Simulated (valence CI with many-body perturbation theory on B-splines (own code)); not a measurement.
Values are calculated unless marked as measured or tabulated.
Fm⁸⁵⁺: magnetic and hyperfine properties of the levels

Method: valence CI with perturbative core correlation (CI+MBPT): five valence electrons over a frozen Dirac-Fock core [Ne], a basis of 11 s, 11 p, 10 d, 8 f, 5 g, 2 h functions for each j, with the one-electron correlation potential Σ1, the two-electron term Σ2, the three-electron term Σ3, Breit, model QED; selected CI, second order for the rest, scaled by the run's own slope (own B-spline code, finite nucleus).

The last digits are not significant, and no measured levels were compared; by estimate large intervals hold to a few tenths of a per cent, small ones and those within an open d or f shell to about a per cent. Among the levels kept, up to 3500 cm⁻¹ of a level comes from second order outside the variational space, and about a tenth of that is noise between levels of different J, which matters for small intervals.

A/g_I is the dipole constant over the nuclear g factor μ/I (μ in nuclear magnetons, uniformly magnetised nucleus), B/Q the quadrupole constant per barn. Both hold the static response of the core; the bare values leave it out. Large factors of s and p1/2 electrons are usually good to 5 to 10 %; those of open d and f shells near neutrality can be off by tens of per cent, and small factors of p3/2, d and f electrons come from cancelling terms and can be off by a factor of two or in sign, in half-filled shells by more. B is blank for J = 1/2, where it vanishes, and for nearly pure S terms. Energies count from the lowest level.

Levels are named by their leading jj configuration (3d3/2^4 stands for four electrons in 3d with j = 3/2), which in mixed levels can hold well under half, so a name can repeat and another be missing. Letters in brackets count levels of one name in rising energy.

```csv
Level,E (× 10³ cm⁻¹),g,A/g_I (MHz),A/g_I bare,B/Q (MHz/b),B/Q bare
(3s^2 3p1/2^2 3p3/2) J=3/2,0.00,1.314,617000,612000,1340000,1330000
(3s^2 3p1/2^2 3d3/2) J=3/2,2744.0,0.770,334000,347000,245000,251000
(3s^2 3p1/2^2 3d5/2) J=5/2,5534.1,1.177,125000,132000,222000,225000
(3s^2 3p1/2 3p3/2^2) J=3/2,12711,1.443,-1510000,-1480000,42300,41900
(3s^2 3p1/2 3p3/2^2) J=5/2,12835,1.171,2750000,2720000,-1370,-1340
(3s^2 3p1/2 3p3/2^2) J=1/2,13024,0.626,1.13e+07,1.11e+07,,
(3s 3p1/2^2 3p3/2^2) J=5/2,15056,1.422,6080000,5990000,138000,136000
(3s^2 3p1/2 3p3/2 3d3/2) J=3/2 [a],15303,1.085,-2890000,-2830000,-174000,-172000
(3s 3p1/2^2 3p3/2^2) J=1/2,15395,1.446,2.22e+07,2.18e+07,,
(3s^2 3p1/2 3p3/2 3d3/2) J=5/2 [a],15403,0.956,2060000,2040000,-87600,-83100
(3s^2 3p1/2 3p3/2 3d3/2) J=1/2 [a],15464,0.698,6330000,6240000,,
(3s^2 3p1/2 3p3/2 3d3/2) J=3/2 [b],15486,0.934,1820000,1800000,-634000,-629000
(3s^2 3p1/2 3p3/2 3d3/2) J=7/2,15535,0.990,2020000,2000000,1570000,1560000
(3s^2 3p1/2 3p3/2 3d3/2) J=5/2 [b],15932,1.126,-172000,-159000,1410000,1400000
(3s^2 3p1/2 3p3/2 3d3/2) J=1/2 [b],16108,1.662,9270000,9110000,,
(3s^2 3p1/2 3p3/2 3d3/2) J=3/2 [c],16162,1.187,-1760000,-1720000,58300,55400
(3s 3p1/2^2 3p3/2 3d3/2) J=5/2 [a],17761,1.219,5020000,4940000,411000,405000
(3s 3p1/2^2 3p3/2 3d3/2) J=3/2 [a],17781,1.188,1530000,1510000,65200,60700
(3s 3p1/2^2 3p3/2 3d3/2) J=1/2 [a],17820,2.230,1.50e+07,1.47e+07,,
(3s 3p1/2^2 3p3/2 3d3/2) J=7/2,17898,1.191,4620000,4550000,1560000,1550000
(3s^2 3p1/2 3p3/2 3d5/2) J=7/2 [a],18029,1.290,-903000,-882000,1450000,1440000
(3s 3p1/2^2 3p3/2 3d3/2) J=3/2 [b],18074,1.011,3170000,3120000,-636000,-629000
(3s^2 3p1/2 3d3/2^2) J=5/2,18106,0.799,164000,177000,468000,466000
(3s^2 3p1/2 3p3/2 3d5/2) J=9/2,18168,1.161,1530000,1510000,1550000,1540000
(3s^2 3p1/2 3p3/2 3d5/2) J=3/2 [a],18195,1.302,-2030000,-1990000,-531000,-525000
(3s 3p1/2^2 3p3/2 3d3/2) J=1/2 [b],18234,0.536,5730000,5650000,,
(3s^2 3p1/2 3p3/2 3d5/2) J=5/2 [a],18236,1.088,2160000,2130000,-964000,-953000
(3s^2 3p1/2 3p3/2 3d5/2) J=5/2 [b],18416,1.283,-983000,-960000,-51400,-48900
(3s 3p1/2^2 3p3/2 3d3/2) J=5/2 [b],18425,0.858,-71200,-55000,555000,554000
(3s^2 3p1/2 3p3/2 3d5/2) J=7/2 [b],18464,1.123,1840000,1820000,-126000,-122000
(3s^2 3p1/2 3p3/2 3d5/2) J=3/2 [b],18572,0.927,3560000,3510000,128000,128000
(3s^2 3p1/2 3p3/2 3d5/2) J=1/2,18601,1.215,-3780000,-3710000,,
(3s^2 3p1/2 3d3/2^2) J=1/2,18895,0.625,1.09e+07,1.07e+07,,
(3s^2 3p1/2 3d3/2^2) J=3/2,18965,0.804,-1770000,-1730000,-126000,-124000
(3s 3p1/2^2 3p3/2 3d5/2) J=9/2,20367,1.313,3570000,3520000,1550000,1540000
(3s 3p1/2^2 3p3/2 3d5/2) J=5/2,20584,1.343,5540000,5450000,-746000,-738000
(3s 3p1/2^2 3d3/2^2) J=3/2,20597,0.497,-5530000,-5420000,4090,4400
(3s 3p1/2^2 3p3/2 3d5/2) J=7/2 [a],20663,1.259,2320000,2290000,629000,626000
(3s 3p1/2^2 3p3/2 3d5/2) J=3/2 [a],20717,1.101,-3710000,-3630000,-741000,-734000
(3s 3p1/2^2 3d3/2^2) J=5/2,20722,1.023,6180000,6080000,-50.5,-176
```

Run time: the run behind this took 2.1 min of wall time on one thread of Intel Xeon Platinum 8488C (Sapphire Rapids). The host was shared with other jobs, which can slow a run.
